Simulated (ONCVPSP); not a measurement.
# Pseudopotential generation for Np (Z = 93): ONCV, PBE, scalar-relativistic.

```json
{
  "Element": "Np (Z = 93)",
  "Generator": "ONCVPSP 4.0.1",
  "Type": "optimised norm-conserving Vanderbilt (ONCV)",
  "Functional": "PBE",
  "Relativity": "scalar-relativistic",
  "Frozen core": "[Xe] 4f14 5d10",
  "Valence charge": "15",
  "Reference configuration": "5f4 6s2 6p6 6d1 7s0.5 (charge +1.5)",
  "Partial waves": "6s+7s: rc 2.55 bohr, ncon 4, nbas 7, qcut 5.6 1/bohr, 2 projectors; 6p: rc 2.85 bohr, ncon 3, nbas 7, qcut 4.5 1/bohr, 2 projectors, debl 2.5 Ha; 6d: rc 3.25 bohr, ncon 5, nbas 10, qcut 4.3 1/bohr, 2 projectors, debl 2.1 Ha; 5f: rc 1.35 bohr, ncon 4, nbas 8, qcut 9.5 1/bohr, 2 projectors, debl 1.4 Ha",
  "Local potential": "polynomial inside 1.25 bohr (lpopt 4, dvloc0 0 Ha)",
  "Core correction": "Teter function fitted to the true core (icmod 2), fcfact 0.45"
}
```

In the p channel the program set the typed energies aside and used -1.235, 0.050 Ha.

All-electron outer shells of the reference configuration (PBE, scalar-relativistic, ld1.x):

| shell | level (eV) | outermost node (bohr) | outermost maximum (bohr) |
| --- | --- | --- | --- |
| 5d | -114.27 | 0.42 | 0.78 |
| 6s | -59.60 | 0.76 | 1.32 |
| 6p | -33.61 | 0.87 | 1.58 |
| 5f | -13.86 | 0.43 | 1.02 |
| 7s | -12.24 | 1.70 | 3.21 |
| 6d | -11.02 | 1.05 | 2.26 |

Estimate the cutoffs (Ha) at which the residual kinetic energy of the hardest occupied pseudo-wave falls to 1 and 0.1 mHa per electron.

47 Ha and 135 Ha.

What does a ghost test show?

Ghosts flagged at negative energy: s at -29.0 eV; GHOST(+) flagged for p at 41.3 eV, d at 108.9 eV. A true bound ghost makes a file unfit for plane-wave use.

Which valence shell sets the plane-wave cutoff?

5f: 47 Ha for 1 mHa per electron, against 9 Ha for 7s.

Tests: 5f4 6s2 6p6 6d1 7s2; 5f4 6s2 6p6 6d1 7s1; 5f4 6s2 6p6 6d1 7s0; 5f4 6s2 6p6 6d1 7s1.5. Which has the largest error in its energy relative to the reference configuration, and how large is it?

5f4 6s2 6p6 6d1 7s2, with +6.6 meV (all-electron minus pseudo) on -12.23 eV.

Timing: the ONCVPSP run behind this took 5.6 s of wall time on one thread (processor not recorded).
